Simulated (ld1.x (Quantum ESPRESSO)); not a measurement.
Pseudopotential generation for Pm (Z = 61): ultrasoft, PBEsol, fully relativistic.

ld1.x (Quantum ESPRESSO) 7.5 was run on this input:

```
&input
   title='Pm', zed=61., rel=2, dft='PBESOL', iswitch=3,
   config='[Xe] 4f5 5d0 6s0 6p0', rel_dist='average',
   nld=7, rlderiv=3.85, eminld=-6.0, emaxld=5.0, deld=0.02
 /
 &inputp
   pseudotype=3, tm=.true., lloc=-2, rcloc=2.90,
   nlcc=.true., new_core_ps=.true., rcore=0.60,
   which_augfun='PSQ', rmatch_augfun=0.40,
   file_pseudopw='Pm.UPF', file_wfcaegen='ae.wfc', file_wfcncgen='nc.wfc', file_beta='beta', file_chi='chi', file_wfcusgen='us.wfc'
 /
8
5S  1  0   2.00   0.00  0.50  0.60  0.0
6S  2  0   0.00   0.00  0.50  0.60  0.0
5P  2  1   6.00   0.00  2.15  2.75  0.0
6P  3  1   0.00   0.00  2.15  2.75  0.0
5D  3  2   0.00   0.00  2.55  3.55  0.0
5D  3  2   0.00  -0.65  2.55  3.55  0.0
4F  4  3   5.00   0.00  1.00  1.15  0.0
4F  4  3   0.00  -0.80  1.00  1.15  0.0
 &test
   configts(1)='4f5 5s2 5p6 5d0 6s0 6p0'
 /
```

Command:

```bash
ld1.x < Pm.in > Pm.out
```

The program printed (shortened: banner, matrices, multipoles, cross overlaps and the repeated all-electron block are left out):

```
[... start of the log left out ...]
     Wfc 5P LC norm =  0.99981782 SC norm =  0.00018218 missing  0.00000001

     Wfc 5P LC norm =  0.99983562 SC norm =  0.00016435 missing  0.00000003

     Wfc 6P LC norm =  0.99996956 SC norm =  0.00003020 missing  0.00000024

     Wfc 6P LC norm =  0.99997147 SC norm =  0.00002563 missing  0.00000290

     Wfc 5D LC norm =  0.99992653 SC norm =  0.00007342 missing  0.00000005

     Wfc 5D LC norm =  0.99992906 SC norm =  0.00006982 missing  0.00000111

     Wfc 4F LC norm =  0.99959191 SC norm =  0.00040809 missing  0.00000000

     Wfc 4F LC norm =  0.99960005 SC norm =  0.00039990 missing  0.00000005
      Wfc-us  5S rcutus= 0.600  Estimated cut-off energy=   166.26 Ry
      Wfc-us  6S rcutus= 0.600  Estimated cut-off energy=   172.77 Ry
      Wfc-us  5P rcutus= 2.757  Estimated cut-off energy=    11.44 Ry
      Wfc-us  5P rcutus= 2.757  Estimated cut-off energy=    11.32 Ry
      Wfc-us  6P rcutus= 2.757  Estimated cut-off energy=    21.54 Ry
      Wfc-us  6P rcutus= 2.757  Estimated cut-off energy=    21.21 Ry
      Wfc-us  5D rcutus= 3.540  Estimated cut-off energy=     9.45 Ry
      Wfc-us  5D rcutus= 3.540  Estimated cut-off energy=     9.43 Ry
      Wfc-us  5D rcutus= 3.540  Estimated cut-off energy=    13.82 Ry
      Wfc-us  5D rcutus= 3.540  Estimated cut-off energy=    24.27 Ry
      Wfc-us  4F rcutus= 1.149  Estimated cut-off energy=   118.54 Ry
      Wfc-us  4F rcutus= 1.149  Estimated cut-off energy=   118.46 Ry
      Wfc-us  4F rcutus= 1.149  Estimated cut-off energy=   120.41 Ry
      Wfc-us  4F rcutus= 1.149  Estimated cut-off energy=   120.09 Ry

 %%%%%%%%%%%%%%%%%%%%%%%%%%%%%%%%%%%%%%%%%%%%%%%%%%%%%%%%%%%%%%%%%%%%%%%%%%%%%%
     Error in routine find_q (1):
     too many iterations
 %%%%%%%%%%%%%%%%%%%%%%%%%%%%%%%%%%%%%%%%%%%%%%%%%%%%%%%%%%%%%%%%%%%%%%%%%%%%%%

     stopping ...
```

The run stopped because no Bessel wave vectors were found that match the logarithmic derivative at the chosen radius.

The run took about 0.19 s on one core of a shared server CPU.
